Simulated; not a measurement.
The numbers below are computed, except where a source is named.
All-electron atom: the fermium ion Fm0.5+ in [Rn] 5f12 7s1.5 (fractional occupations, a model configuration). Code: a radial shooting solver on a logarithmic mesh with Libxc functionals. Model: Dirac Kohn-Sham, PBE, spin-unpolarised, spherical densities, finite nucleus; open shells fill j = l - 1/2 first; Fermi nuclear charge, rms radius 5.89 fm (estimated from 0.836 A^(1/3) + 0.57 fm).

Radial electron density D(r) = 4 pi r^2 rho(r):

```
   r/bohr * D(r) (the largest magnitude, 198, reaches the edge; | marks zero)
0.0005003 |   *
0.0005872 |    *
 0.000689 |     *
0.0008086 |       *
0.0009489 |         *
 0.001114 |           *
 0.001307 |             *
 0.001533 |                *
   0.0018 |                   *
 0.002112 |                      *
 0.002478 |                          *
 0.002908 |                             *
 0.003413 |                                 *
 0.004005 |                                     *
   0.0047 |                                        *
 0.005515 |                                           *
 0.006472 |                                            *
 0.007595 |                                             *
 0.008913 |                                            *
  0.01046 |                                          *
  0.01227 |                                        *
   0.0144 |                                       *
   0.0169 |                                      *
  0.01984 |                                        *
  0.02328 |                                            *
  0.02732 |                                                 *
  0.03206 |                                                     *
  0.03762 |                                                      *
  0.04415 |                                                    *
  0.05181 |                                                *
   0.0608 |                                            *
  0.07135 |                                             *
  0.08372 |                                                 *
  0.09825 |                                                     *
   0.1153 |                                                    *
   0.1353 |                                             *
   0.1588 |                                     *
   0.1863 |                                  *
   0.2187 |                                     *
   0.2566 |                                        *
   0.3011 |                                    *
   0.3534 |                          *
   0.4147 |                 *
   0.4866 |              *
   0.5711 |             *
   0.6702 |            *
   0.7865 |          *
   0.9229 |       *
    1.083 |     *
    1.271 |    *
    1.492 |  *
     1.75 | *
    2.054 |*
     2.41 |*
    2.829 *
    3.319 *
    3.895 *
    4.571 *
    5.364 *
    6.295 *
    7.387 *
    8.669 *
    10.17 *
```

D(r) has 4 maxima, at r = 0.00747, 0.0370, 0.105, 0.255 bohr, and minima at 0.0160, 0.0653, 0.183 bohr, inside which lie 2.12, 10.78, 30.26 electrons.

The calculation behind this took 0.22 s on one thread (processor not recorded).
